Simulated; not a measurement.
The hassium ion Hs3+, 105 electrons, occupied as [Rn] 5f14 6d4 7s1 (the NIST ground configuration).

Calculated with a radial shooting solver on a logarithmic mesh with Libxc functionals: Dirac Kohn-Sham, PBEsol, spin-unpolarised, spherical densities, finite nucleus; open shells are shared between the two j in proportion to 2j + 1; Fermi nuclear charge, rms radius 5.97 fm (estimated from 0.836 A^(1/3) + 0.57 fm).

Energy parts (Ry):
total: -85698.7545
kinetic: 117637.8255
electron-nucleus: -232773.7095
Hartree: 30720.9164
exchange-correlation: -1283.7869

Orbitals (lengths in bohr, moments of r in powers of bohr):
| orbital | occ. | eigenvalue (Ry) | <r^4> | <1/r> | <r^2> |
|---|---|---|---|---|---|
| 1s1/2 | 2 | -12748.51 | 7.880e-08 | 169.8 | 0.0001602 |
| 2s1/2 | 2 | -2546.296 | 9.700e-06 | 44.89 | 0.002290 |
| 2p1/2 | 2 | -2476.784 | 5.160e-06 | 45.28 | 0.001498 |
| 2p3/2 | 4 | -1827.987 | 0.00001386 | 27.52 | 0.002647 |
| 3s1/2 | 2 | -676.3535 | 0.0003473 | 15.88 | 0.01504 |
| 3p1/2 | 2 | -642.7097 | 0.0002826 | 15.89 | 0.01320 |
| 3p3/2 | 4 | -487.1847 | 0.0005763 | 11.16 | 0.01917 |
| 3d3/2 | 4 | -434.3035 | 0.0003496 | 11.06 | 0.01409 |
| 3d5/2 | 6 | -406.5054 | 0.0004209 | 10.30 | 0.01562 |
| 4s1/2 | 2 | -190.3118 | 0.006587 | 6.782 | 0.06785 |
| 4p1/2 | 2 | -174.0698 | 0.006399 | 6.698 | 0.06610 |
| 4p3/2 | 4 | -130.4241 | 0.01187 | 5.084 | 0.09059 |
| 4d3/2 | 4 | -105.0099 | 0.01141 | 4.917 | 0.08661 |
| 4d5/2 | 6 | -97.69034 | 0.01330 | 4.646 | 0.09373 |
| 4f5/2 | 6 | -64.24850 | 0.01129 | 4.427 | 0.08151 |
| 4f7/2 | 8 | -62.12914 | 0.01212 | 4.326 | 0.08467 |
| 5s1/2 | 2 | -48.88884 | 0.09900 | 3.120 | 0.2668 |
| 5p1/2 | 2 | -41.79589 | 0.1098 | 3.015 | 0.2788 |
| 5p3/2 | 4 | -29.67606 | 0.2051 | 2.388 | 0.3809 |
| 5d3/2 | 4 | -19.32306 | 0.2852 | 2.178 | 0.4395 |
| 5d5/2 | 6 | -17.57409 | 0.3376 | 2.066 | 0.4777 |
| 6s1/2 | 2 | -9.96710 | 1.945 | 1.349 | 1.174 |
| 6p1/2 | 2 | -7.57243 | 2.726 | 1.235 | 1.373 |
| 5f5/2 | 6 | -5.63568 | 0.9472 | 1.651 | 0.7353 |
| 5f7/2 | 8 | -5.30444 | 1.057 | 1.607 | 0.7742 |
| 6p3/2 | 4 | -5.29131 | 5.949 | 0.9704 | 2.021 |
| 6d3/2 | 1.6 | -2.61553 | 19.13 | 0.7291 | 3.489 |
| 7s1/2 | 1 | -2.45571 | 55.51 | 0.5403 | 6.268 |
| 6d5/2 | 2.4 | -2.43054 | 23.66 | 0.6865 | 3.884 |

The highest occupied level is 6d5/2 at -33.069 eV. The density falls to 0.001 e/bohr^3 at r = 3.77 bohr. The electron density at the nucleus is 2.456e+07 e/bohr^3. Summed over all electrons, <r^2> = 55.20 bohr^2, which gives a Langevin (diamagnetic) susceptibility term of -43.7 x 10^-6 cm^3/mol.

Time and hardware: the calculation behind this took 0.2 s (wall time) on one thread (processor not recorded).
